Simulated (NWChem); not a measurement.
|  | SMILES | formula | geometry optimised at |
|---|---|---|---|
| A | OB(O)O[SiH2]F | BSiH4O3F | PBE-D3(BJ)/def2-SVP |
| B | C(Br)=C | C2H3Br | B3LYP/6-31G* (spherical d) |
| C | [NH2][Pb][Br] | PbNH2Br, singlet | PBE0/def2-SVP |
| D | [F][W]([Cl])(=[S])=[S] | WS2ClF | PBE0/def2-SVP |

Task: Rank by dipole moment, lowest first, as NWChem gives it at PBE/def2-SVP; def2 core potentials past Kr. Flexible species stand in one conformer each, which need not be the lowest.

Result: D (0.86 D), B (1.28 D), A (2.22 D), C (3.84 D)
